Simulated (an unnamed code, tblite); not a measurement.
Removing and adding an electron: `CN(C)c1ncc(-c2ncc(-c3ncc(-c4ncc(C#N)s4)s3)s2)s1`. The state is a singlet with charge 0. Geometry: PBE-D4/def2-SVP. The unnamed code, gas phase; energy differences of separate SCF runs; the oxidised species was run as a doublet alone; the reduced species was run as a doublet alone.

Cartesian coordinates in Å:
```
C -0.552 6.356 -3.944
N -0.012 5.479 -2.917
C 0.800 6.051 -1.864
C -0.445 4.193 -2.837
N -1.239 3.609 -3.723
C -1.470 2.316 -3.391
C -0.872 1.844 -2.222
C -0.962 0.524 -1.670
N -1.682 -0.460 -2.197
C -1.581 -1.593 -1.469
C -0.768 -1.538 -0.330
C -0.507 -2.604 0.596
N -1.028 -3.820 0.499
C -0.610 -4.622 1.503
C 0.265 -4.051 2.435
C 0.841 -4.699 3.584
N 0.600 -5.960 3.918
C 1.268 -6.313 5.038
C 2.065 -5.324 5.623
C 2.865 -5.410 6.784
N 3.530 -5.492 7.751
S 1.947 -3.856 4.676
S 0.567 -2.389 1.992
S -0.093 0.069 -0.190
S 0.049 3.150 -1.481
H -1.089 5.738 -4.686
H -1.263 7.096 -3.510
H 0.270 6.909 -4.444
H 1.554 5.314 -1.512
H 0.195 6.379 -0.986
H 1.345 6.930 -2.259
H -2.102 1.676 -4.023
H -2.114 -2.508 -1.765
H -0.947 -5.666 1.575
H 1.175 -7.329 5.448
```

The xTB rows come from tblite. Single mean-field runs in def2-TZVP are fitted with def2-universal-jkfit.

Question: Estimate orbital energies and vertical ionisation energies and electron affinities at: GFN1-xTB; GFN2-xTB; PBE-D4/def2-TZVP; PBE0-D4/def2-TZVP.

Answer: 
| level | −HOMO (eV) | vertical IE (eV) | −LUMO (eV) | vertical EA (eV) | HOMO–LUMO gap (eV) | IE − EA (eV) |
| --- | --- | --- | --- | --- | --- | --- |
| GFN1-xTB | 10.49 | 12.20 | 9.01 | 7.25 | 1.48 | 4.95 |
| GFN2-xTB | 10.16 | 11.85 | 8.76 | 7.07 | 1.40 | 4.79 |
| PBE-D4/def2-TZVP | 5.02 | 6.66 | 3.46 | 1.90 | 1.56 | 4.75 |
| PBE0-D4/def2-TZVP | 5.79 | 6.90 | 2.91 | 1.87 | 2.88 | 5.03 |

 Raw xTB energy differences between charge states are shifted by several eV; the methods need an empirical correction for them. Sets without diffuse functions give affinities that are too small.

Wall-clock times with 35 atoms in the input: PBE-D4/def2-TZVP single point in the unnamed code (3 runs), 8.5 to 18 s each on one NVIDIA H100 GPU, with 2 threads; PBE0-D4/def2-TZVP single point in the unnamed code (3 runs), 7 to 26 s each on one NVIDIA H100 GPU, with 2 threads. They ran on 2 threads of AMD EPYC 7R13, plus one NVIDIA H100 GPU. The times give a sense of scale, and aren't a controlled comparison. The hosts and some GPUs were shared, and the unnamed code was a development build.
